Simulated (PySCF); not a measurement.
**A survey of ³³S NMR shifts**

A single conformation, in vacuum, rapidly exchanging positions averaged, no relativistic terms. σ from GIAO-PBE0/pcSseg-1; geometry: GFN2-xTB; PySCF 2.14.0 with density-fitted response routines.

Shieldings were converted by a linear fit to measured shifts: ³³S (scatter 33.3 ppm rms vs sulfate, solution or neat liquid). A few per cent of atoms miss by over 2 rms, more outside the fitted compound classes.

(1) Give the ³³S shifts of `CC[Si@@H](F)SC`, `F[SiH2]S[Si@H](F)S[SiH3]`.

(2) Order these by ³³S shift, lowest first.
A. COC[S@](=O)COC(F)(F)F
B. CC(C)[Si@@H](F)S
C. C#C[SiH2][C@@H]1CCCS[SiH2]1
D. C=C(Cl)O[C@H](C)SCC
E. CS[C@@H]1C[C@@]12C[C@@H]2F

## Answers

(1) 
```csv
compound,environment,δ (ppm)
CC[Si@@H](F)SC,"sulfur bonded to C, Si",-454
[F:1][SiH2:2][S:3][Si@H:4]([F:5])[S:6][SiH3:7],S3: sulfur bonded to 2 Si,-484
[F:1][SiH2:2][S:3][Si@H:4]([F:5])[S:6][SiH3:7],S6: sulfur bonded to 2 Si,-500
```

(2) B (-515 ppm, sulfur bonded to Si, H), C (-453 ppm, sulfur bonded to C, Si, in a 6-membered ring), E (-326 ppm, sulfide sulfur), D (-206 ppm, sulfide sulfur), A (17 ppm, sulfoxide sulfur).

Timing: 7 timed runs behind this (PBE0/pcSseg-1 NMR shielding; inputs of 13 to 21 atoms) took 34 s to 2.2 min of wall time each (median 84 s), on one thread of various Arm Neoverse and Intel Xeon processors (where recorded). Some hosts were shared with other jobs.
